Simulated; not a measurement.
Consider the redistribution: `[CH3][Cd][OH]` + `[SiH3][O][InH][O][SiH3]` → `[OH][Cd][O][SiH3]` + `[CH3][InH][O][SiH3]`.

Program: an electronic-structure code. Geometries: PBE0-D4/def2-TZVP. ΔE: electronic, gas phase. CBS: MP2 limit from def2 TZ/QZ plus the TZ coupled-cluster correction, frozen cores. Elements past krypton have def2 core potentials. For Cd, In outer-core shells are correlated without core-valence functions, which leaves a few kJ/mol of doubt a bond. One conformer a species, not always the lowest.

```csv
species,CCSD(T)/def2-SVP energy (Eh)
`[CH3][Cd][OH]`,-282.52332
`[SiH3][O][InH][O][SiH3]`,-921.39614
`[OH][Cd][O][SiH3]`,-608.51871
`[CH3][InH][O][SiH3]`,-595.38966
```

(1) Work out ΔE.

Largest T1 diagnostic among the species: 0.016.

## Answers

(1) ΔE = (-608.51871) + (-595.38966) − (-282.52332) − (-921.39614) = 0.01109 Eh = +0.30 eV. CCSD(T)/CBS gives +0.34 eV.

At CCSD(T), def2-SVP lies −0.04 eV from the extrapolated value and def2-TZVPP −0.04 eV. The D4 term adds +0.05 eV with B3LYP and +0.03 eV with PBE0; it sums over pairs of atoms, weighted by their polarisabilities, and B3LYP, whose exchange is more repulsive, gets the larger term. In def2-TZVPP, CCSD(T) changes the Hartree–Fock value by +0.08 eV (the triples alone add +0.02 eV) and MP2 changes it by +0.14 eV.

B3LYP here is the variant with VWN-RPA as its local correlation; programs differ in this.

Wall-clock times of runs on species here (7 to 12 atoms): PBE0-D4/def2-TZVPP single point (4 runs), 1.2 to 9 s each on 2 to 4 threads; PBE0-D4/def2-TZVP vibrational analysis (4 runs), 28 s to 8 min each on 2 to 4 threads, plus one NVIDIA H100 GPU for 2 of the runs. They ran on various AMD EPYC and Arm Neoverse processors (where recorded). Some hosts and some GPUs were shared, so the times are rough. The program was a development build.
